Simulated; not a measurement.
```yaml
crystal:
  periodic: [false, false, false]
  atoms:
    - {symbol: Hg, position_ang: [0.233438, -0.857063, -0.153106]}
    - {symbol: Hg, position_ang: [-0.629554, 2.316265, 0.412529]}
    - {symbol: Br, position_ang: [1.756588, 1.317171, -0.969421]}
    - {symbol: Br, position_ang: [-2.115840, 0.291988, -1.092660]}
    - {symbol: Br, position_ang: [-0.128539, 0.208349, 2.387313]}
    - {symbol: Br, position_ang: [0.883907, -3.276690, -0.584654]}
basis:
  gaussian: {orbitals: def2-TZVPD, initial_orbitals: start.molden}
total_charge: -1
magnetization: {spin_polarized: true, initial_magnetization: 1}
hamiltonian: {xc: pbe0, dispersion: d4}
scf: {omitted_lower_state_checks: [starts]}
output: {orbitals: {seedname: orbitals}}
```

The file start.molden holds the orbitals of an earlier run on this structure, at another level or in another basis.

```sh
$ dft run in.yaml --threads 4 --pin off --events-out ev --progress --plain --max-ram 4787MiB
```

(1) Does this run fit into the memory that it is given?

Answers

(1) No. It has 320 basis functions, and the program plans for 6 GiB where 5 GiB are given.

Cost: the PBE0-D4/def2-TZVPD single point behind this (6 atoms in its input) lasted 3.3 s of wall time on 4 threads of Arm Neoverse V2. The host was shared with other jobs. The program was a development build.
